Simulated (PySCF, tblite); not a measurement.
Isomers of C4H8SSi, one GFN2-xTB conformer each. Single-point energies are computed at PBE0/pcSseg-1 (PySCF, gas phase, no added dispersion term), electronic only.

Question: Rank them by PBE0/pcSseg-1 energy, lowest first (kJ/mol).
A. `[SiH3:1][S:2][C:3]1=[CH:4][CH2:5][CH2:6]1` with Si1–S2–C3–C4 0°
B. `[CH:1]#[C:2][SiH2:3][S:4][CH2:5][CH3:6]` with C2–Si3–S4–C5 46°, Si3–S4–C5–C6 74°
C. `[CH2:1]=[CH:2][Si:3]1([SH:4])[CH2:5][CH2:6]1` with C1–C2–Si3–S4 180°, C2–Si3–S4–H -171°

Answer: C (0.0), A (23.8), B (32.2).

As drawn, the lowest has a three-membered ring, an S–H bond and a C=C bond outside aromatic rings, which the highest lacks; the highest has a C≡C bond, which the lowest lacks. Neighbours about 10 kJ/mol apart or less ([SiH3]SC1=CCC1 and C#C[SiH2]SCC) can change places with a better method, another conformer or zero-point energy. GFN2-xTB itself gives, in the same order: 167.7, 0.0, 85.3. GFN2-xTB puts [SiH3]SC1=CCC1 lowest instead; measured from each level's own lowest isomer, the values differ by up to 167.7 kJ/mol (C=C[Si]1(S)CC1: 167.7 against 0.0).

Question: Which frontier levels, dipoles and rotational constants go with these structures?

Answer: 
```json
{"SMILES": "C=C[Si]1(S)CC1", "HOMO (eV, PBE0/pcSseg-1)": "-6.35", "LUMO (eV)": "-0.90", "dipole (D)": "1.50", "A, B, C (MHz)": "2838, 1818, 1218"}
{"SMILES": "[SiH3]SC1=CCC1", "HOMO (eV, PBE0/pcSseg-1)": "-6.33", "LUMO (eV)": "0.15", "dipole (D)": "1.32", "A, B, C (MHz)": "5515, 1368, 1126"}
{"SMILES": "C#C[SiH2]SCC", "HOMO (eV, PBE0/pcSseg-1)": "-6.87", "LUMO (eV)": "-0.51", "dipole (D)": "1.99", "A, B, C (MHz)": "2932, 1600, 1270"}
```

Question: What happens when harmonic zero-point energies from GFN2-xTB frequencies are added?

Answer: 
```json
{"SMILES": "C=C[Si]1(S)CC1", "ZPE (kJ/mol)": "272.7", "electronic (kJ/mol)": "0.0", "with ZPE (kJ/mol)": "0.0"}
{"SMILES": "[SiH3]SC1=CCC1", "ZPE (kJ/mol)": "266.9", "electronic (kJ/mol)": "23.8", "with ZPE (kJ/mol)": "18.0"}
{"SMILES": "C#C[SiH2]SCC", "ZPE (kJ/mol)": "266.9", "electronic (kJ/mol)": "32.2", "with ZPE (kJ/mol)": "26.4"}
```

The zero-point energies span 5.8 kJ/mol. The order is unchanged.

Wall time of the runs with 14 atoms in the input, where recorded: PBE0/pcSseg-1 NMR shielding in PySCF (3 runs), 18 to 54 s each. They ran on one thread of Intel Xeon Platinum 8488C or Intel Xeon at 2.5 GHz (where recorded). Each time covers all that its run computed. Some hosts were shared with other jobs.
